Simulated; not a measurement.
Results of a calculation; reference values are marked as such.
Correlation energies from several functionals, in hartree. Species: Cd [Kr] 4d10 5s2; Og [Rn] 5f14 6d10 7s2 7p6; Li2+ 1s1. Code: a radial shooting solver on a logarithmic mesh with Libxc functionals. Model: non-relativistic Kohn-Sham, exchange-only B88, spin-polarised, spherical densities, point nucleus. Every spin shell is full or empty, so the densities are truly spherical. Functionals are evaluated on that one density, not self-consistently.

[
 {"functional": "PW92", "Cd": "-4.5488", "Og": "-12.883", "Li2+": "-0.034153"},
 {"functional": "VWN5", "Cd": "-4.5686", "Og": "-12.931", "Li2+": "-0.034089"},
 {"functional": "Wigner", "Cd": "-2.5592", "Og": "-6.4039", "Li2+": "0"},
 {"functional": "Chachiyo", "Cd": "-4.4877", "Og": "-12.759", "Li2+": "-0.033811"},
 {"functional": "PBE", "Cd": "-2.5317", "Og": "-7.8549", "Li2+": "-0.0061633"},
 {"functional": "LYP", "Cd": "-2.4236", "Og": "-6.5793", "Li2+": "0"},
 {"functional": "P86", "Cd": "-2.8727", "Og": "-8.7816", "Li2+": "0.0044592"},
 {"functional": "PW91", "Cd": "-2.7348", "Og": "-8.3869", "Li2+": "-0.0076932"},
 {"functional": "AM05", "Cd": "-4.2329", "Og": "-12.233", "Li2+": "-0.029822"},
 {"functional": "OP (B88)", "Cd": "-2.3486", "Og": "-6.4958", "Li2+": "0"},
 {"functional": "TPSS", "Cd": "-2.5345", "Og": "-7.8492", "Li2+": "0"},
 {"functional": "B95", "Cd": "-3.0753", "Og": "-9.8515", "Li2+": "0"},
 {"functional": "Tao-Mo", "Cd": "-2.4447", "Og": "-7.7185", "Li2+": "0"}
]

Time and hardware: 3 timed runs behind this took 0.06 to 0.39 s of wall time each, on one thread (processor not recorded).
